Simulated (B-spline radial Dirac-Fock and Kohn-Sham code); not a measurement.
X-ray scattering factor of At¹¹⁺

System: At¹¹⁺, [Xe] 4f14 5d6.

Input of the calculation (task.json; shells as n, l, electrons):

```json
{"items": [{
  "Z": 85,
  "q": 11,
  "cfg": [[1, 0, 2], [2, 0, 2], [2, 1, 6], [3, 0, 2], [3, 1, 6], [3, 2, 10], [4, 0, 2], [4, 1, 6], [4, 2, 10], [4, 3, 14], [5, 0, 2], [5, 1, 6], [5, 2, 6]],
  "A": 210,
  "rrms": 5.5391,
  "do": ["scatter"],
  "s": [0.0, 0.05, 0.1, 0.15, 0.2, 0.25, 0.3, 0.35, 0.4, 0.45, 0.5, 0.6, 0.7, 0.8, 0.9, 1.0, 1.1, 1.2, 1.4, 1.6, 1.8, 2.0, 2.5, 3.0, 3.5, 4.0, 5.0, 6.0],
  "pz": [0, 0.1, 0.14, 0.2, 0.29, 0.41, 0.58, 0.82, 1.2, 1.7, 2.4, 3.3, 4.7, 6.7, 9.6, 14.0, 19.0, 27.0, 39.0, 55.0, 79.0],
  "hv_scatter": [1000, 2000, 5000, 8047.8, 10000, 50000, 100000, 1000000]
}]}
```

Launch: `python xray_run.py task.json out`

Level of theory: Dirac-Fock densities; a B-spline atomic structure program. f₀ is the Fourier transform of the spherical electron density, S the Waller-Hartree incoherent function, and s = sin θ/λ. The electron scattering factor follows from the Mott-Bethe formula f_e = 0.023934 Å⁻¹·(Z − f₀)/s².

```
s (Å⁻¹)      f₀       S  f_e (Å)
      0  74.000   0.000        –
   0.05  73.637   0.320  108.785
    0.1  72.572   1.236   29.745
   0.15  70.876   2.630   15.024
    0.2  68.654   4.350    9.780
   0.25  66.036   6.243    7.262
    0.3  63.157   8.196    5.809
   0.35  60.146  10.137    4.856
    0.4  57.115  12.034    4.171
   0.45  54.153  13.883    3.646
    0.5  51.323  15.684    3.224
    0.6  46.186  19.150    2.580
    0.7  41.785  22.393    2.111
    0.8  38.023  25.344    1.757
    0.9  34.752  27.973    1.485
      1  31.848  30.310    1.272
    1.1  29.235  32.417    1.103
    1.2  26.876  34.358    0.966
    1.4  22.878  37.897    0.759
    1.6  19.808  41.107    0.609
    1.8  17.555  44.050    0.498
      2  15.920  46.746    0.413
    2.5  13.221  52.341    0.275
      3  11.077  56.352    0.197
    3.5   9.106  59.234    0.148
      4   7.490  61.432    0.116
      5   5.543  64.645    0.076
      6   4.637  66.872    0.053
```

f₀ starts at the number of electrons, 74, and has fallen to half at s ≈ 0.83 Å⁻¹. The sum of ⟨r²⟩ over the electrons is 19.82 bohr². For an ion f_e diverges as s goes to zero, because of the net charge.
